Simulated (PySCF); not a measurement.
Here is a job for PySCF.
```python
from pyscf import gto, scf, dft

mol = gto.M(
    atom='''
C    -1.111225   -0.172881   -1.333807
C    -0.570103   -0.169962    0.119856
C    -1.336952    0.852393    0.959214
C    -0.664673   -1.575676    0.713836
C     0.853973    0.243091   -0.065745
O     1.125764    1.489891   -0.060544
O     1.722929   -0.666886   -0.278505
H    -0.581376   -0.889988   -1.955304
H    -2.156520   -0.466599   -1.291276
H    -1.053483    0.815118   -1.782988
H    -2.377516    0.549986    1.022781
H    -1.295530    1.843415    0.517408
H    -0.937036    0.901526    1.968195
H    -0.244187   -1.600832    1.715310
H    -1.709248   -1.863595    0.778867
H    -0.146921   -2.305008    0.098174
H     2.038603    1.784753   -0.248312
H     2.647558   -0.414606   -0.470577
''',
    basis='sto-3g',
    charge=1,
    spin=0,
    verbose=3,
)

mf = dft.RKS(mol)
mf.xc = 'pbe0'
mf = mf.density_fit(auxbasis='def2-universal-jkfit')
mf.kernel()
```

### Question
What does this run give for the number of basis functions, HOMO-LUMO gap, Mulliken (on the basis functions themselves) charges in atom order, total energy, HOMO energy, nuclear repulsion energy?

### Answer

```json
{
 "number_of_basis_functions": "46",
 "HOMO-LUMO gap": "7.99 eV",
 "Mulliken (on the basis functions themselves) charges in atom order": "C1 -0.24, C2 0.03, C3 -0.24, C4 -0.24, C5 0.37, O6 -0.17, O7 -0.17, H8 0.10, H9 0.13, H10 0.10, H11 0.12, H12 0.11, H13 0.11, H14 0.11, H15 0.12, H16 0.11, H17 0.33, H18 0.33",
 "total_energy": "-342.5932 Eh",
 "HOMO energy": "-13.13 eV",
 "nuclear_repulsion_energy": "343.5541 Eh"
}
```
